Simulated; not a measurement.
Ra14+, configuration [Xe] 4f13 5d7 (not the ground configuration).

All-electron calculation, scalar-relativistic Kohn-Sham, PBE, spin-polarised, spherical densities, finite nucleus; open shells are filled with parallel spins first (spin-orbit coupling, left out, can overturn this in heavy ions); Fermi nuclear charge, rms radius 5.7211 fm. Program: a radial shooting solver on a logarithmic mesh with Libxc functionals.

Energy parts (hartree):
part                       energy
total                 -24894.6102
kinetic                28759.5473
electron-nucleus      -61877.8656
Hartree                 8649.7004
exchange-correlation    -425.9923

Orbitals (lengths in bohr, moments of r in powers of bohr; <r^-3> diverges for s and p1/2):
orbital,occ.,eigenvalue (hartree),<r^-3>,<1/r>
1s up,1,-3836.313,-,113.5
1s down,1,-3836.313,-,113.5
2s up,1,-713.2762,-,26.72
2s down,1,-713.2517,-,26.72
2p up,3,-602.9006,39410,22.83
2p down,3,-602.8799,39410,22.83
3s up,1,-184.4489,-,9.883
3s down,1,-184.4008,-,9.885
3p up,3,-153.4198,9397,8.775
3p down,3,-153.3690,9401,8.777
3d up,5,-124.5712,1085,8.182
3d down,5,-124.5229,1085,8.183
4s up,1,-52.50766,-,4.312
4s down,1,-52.42764,-,4.310
4p up,3,-42.29310,2438,3.839
4p down,3,-42.21799,2435,3.837
4d up,5,-31.38484,255.3,3.473
4d down,5,-31.30755,255.0,3.472
4f up,7,-19.64059,56.14,3.132
4f down,6,-19.55577,56.14,3.133
5s up,1,-17.78229,-,1.954
5s down,1,-17.65430,-,1.959
5p up,3,-14.56196,590.8,1.720
5p down,3,-14.42352,593.6,1.723
5d up,5,-10.92476,54.21,1.475
5d down,2,-10.78483,54.17,1.473

The highest occupied level is 5d down at -293.47 eV. Spin moment in Bohr magnetons: 4. Summed over all electrons, <r^2> = 17.16 bohr^2, which gives a Langevin (diamagnetic) susceptibility term of -13.6 x 10^-6 cm^3/mol. The density falls to 0.001 e/bohr^3 at r = 2.06 bohr.

Run time: the calculation behind this took 0.39 s (wall time) on one thread (processor not recorded).
